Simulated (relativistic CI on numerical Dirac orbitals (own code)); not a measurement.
# Inner-shell lines of At LVI

Computed by Dirac-Coulomb-Breit CI, separate exchange-only KLI orbitals for each configuration, model QED, valence Slater integrals scaled by 0.9 (own radial code, finite nucleus).

CI space (outside the closed core 2s2 2p6 3s2 3p6 3d10): 1s2 4s2, 1s 4s2 4p, 1s 4s2 5p, 1s2 4s 4p, 1s 4s 4p2, 1s 4s 4p 5p. Levels of other configurations are missing.

The table holds the strongest lines. The upper levels have an inner-shell vacancy. Auger decay, open to those above the ionisation limit, is not computed, and radiative decays to configurations outside the model are missing too. Absolute energies can be off by a few tenths of a per cent, and at this charge the scaling can make term splittings too narrow, so close lines can change order. LS names give the leading component, which can be well under half, for lower levels too. Brackets number the levels in order of energy.

| λ (Å) | Upper | Lower | A (s⁻¹) | gA (s⁻¹) |
| --- | --- | --- | --- | --- |
| 0.129904 | 1s 4s 4p2 5P_1 [8] | 1s2 4s 4p 3P°_1 [3] | 1.09e+15 | 3.26e+15 |
| 0.129903 | 1s 4s 4p2 5P_2 [12] | 1s2 4s 4p 3P°_2 [4] | 6.48e+14 | 3.24e+15 |
| 0.129899 | 1s 4s2 4p 3P°_1 [6] | 1s2 4s2 1S_0 [1] | 1.21e+15 | 3.62e+15 |
| 0.129892 | 1s 4s 4p2 3P_1 [13] | 1s2 4s 4p 3P°_2 [4] | 1.17e+15 | 3.51e+15 |
| 0.129891 | 1s 4s 4p2 1P_1 [17] | 1s2 4s 4p 1P°_1 [5] | 1.19e+15 | 3.57e+15 |
| 0.129891 | 1s 4s 4p2 3D_3 [14] | 1s2 4s 4p 3P°_2 [4] | 1.12e+15 | 7.86e+15 |
| 0.129886 | 1s 4s 4p2 1D_2 [18] | 1s2 4s 4p 1P°_1 [5] | 9.83e+14 | 4.91e+15 |
| 0.129886 | 1s 4s 4p2 3P_0 [9] | 1s2 4s 4p 3P°_1 [3] | 2.18e+15 | 2.18e+15 |
| 0.129875 | 1s 4s 4p2 3D_2 [15] | 1s2 4s 4p 3P°_2 [4] | 5.07e+14 | 2.54e+15 |
| 0.129609 | 1s 4s 4p2 3P_1 [13] | 1s2 4s 4p 3P°_0 [2] | 2.01e+15 | 6.04e+15 |
| 0.129604 | 1s 4s 4p2 3D_2 [15] | 1s2 4s 4p 3P°_1 [3] | 2.49e+15 | 1.25e+16 |
| 0.129603 | 1s 4s 4p2 5P_3 [20] | 1s2 4s 4p 3P°_2 [4] | 7.47e+14 | 5.23e+15 |
| 0.129597 | 1s 4s2 4p 1P°_1 [11] | 1s2 4s2 1S_0 [1] | 2.61e+15 | 7.84e+15 |
| 0.129592 | 1s 4s 4p2 3P_0 [16] | 1s2 4s 4p 3P°_1 [3] | 2.46e+15 | 2.46e+15 |
| 0.129592 | 1s 4s 4p2 1P_1 [17] | 1s2 4s 4p 3P°_1 [3] | 1.55e+15 | 4.65e+15 |
| 0.129589 | 1s 4s 4p2 1P_1 [23] | 1s2 4s 4p 1P°_1 [5] | 3.38e+15 | 1.01e+16 |
| 0.129588 | 1s 4s 4p2 3P_2 [21] | 1s2 4s 4p 3P°_2 [4] | 3.47e+15 | 1.73e+16 |
| 0.129587 | 1s 4s 4p2 3P_2 [24] | 1s2 4s 4p 1P°_1 [5] | 5.73e+14 | 2.86e+15 |
| 0.129571 | 1s 4s 4p2 3S_1 [22] | 1s2 4s 4p 3P°_2 [4] | 1.64e+15 | 4.91e+15 |
| 0.128034 | 1s 4s 4p 5p 3D_2 [32] | 1s2 4s 4p 3P°_1 [3] | 5.42e+14 | 2.71e+15 |
| 0.128015 | 1s 4s 4p 5p 3D_3 [45] | 1s2 4s 4p 3P°_2 [4] | 5.36e+14 | 3.75e+15 |
| 0.128006 | 1s 4s 4p 5p 3D_2 [50] | 1s2 4s 4p 1P°_1 [5] | 4.84e+14 | 2.42e+15 |
| 0.127893 | 1s 4s 4p 5p 3D_2 [39] | 1s2 4s 4p 3P°_1 [3] | 6.49e+14 | 3.25e+15 |
| 0.127892 | 1s 4s 4p 5p 3D_1 [40] | 1s2 4s 4p 3P°_1 [3] | 9.94e+14 | 2.98e+15 |
| 0.127888 | 1s 4s 4p 5p 3D_1 [37] | 1s2 4s 4p 3P°_0 [2] | 1.18e+15 | 3.54e+15 |
| 0.127882 | 1s 4s 4p 5p 3P_2 [53] | 1s2 4s 4p 3P°_2 [4] | 6.09e+14 | 3.05e+15 |
| 0.12788 | 1s 4s 4p 5p 5P_3 [54] | 1s2 4s 4p 3P°_2 [4] | 6.37e+14 | 4.46e+15 |
| 0.127878 | 1s 4s2 5p 1P°_1 [31] | 1s2 4s2 1S_0 [1] | 1.24e+15 | 3.72e+15 |
| 0.127877 | 1s 4s 4p 5p 3D_2 [60] | 1s2 4s 4p 1P°_1 [5] | 6.08e+14 | 3.04e+15 |
| 0.127876 | 1s 4s 4p 5p 3P_1 [55] | 1s2 4s 4p 3P°_2 [4] | 1.19e+15 | 3.58e+15 |
| 0.127876 | 1s 4s 4p 5p 3D_2 [43] | 1s2 4s 4p 3P°_1 [3] | 5.96e+14 | 2.98e+15 |
| 0.127871 | 1s 4s 4p 5p 3S_1 [63] | 1s2 4s 4p 1P°_1 [5] | 8.72e+14 | 2.62e+15 |
| 0.127871 | 1s 4s 4p 5p 3D_3 [56] | 1s2 4s 4p 3P°_2 [4] | 5.42e+14 | 3.79e+15 |
| 0.12787 | 1s 4s 4p 5p 3P_2 [64] | 1s2 4s 4p 1P°_1 [5] | 5.38e+14 | 2.69e+15 |
| 0.127867 | 1s 4s 4p 5p 3P_2 [57] | 1s2 4s 4p 3P°_2 [4] | 5.74e+14 | 2.87e+15 |

Timing: the run behind this needed 0.44 s on one thread (processor not recorded).
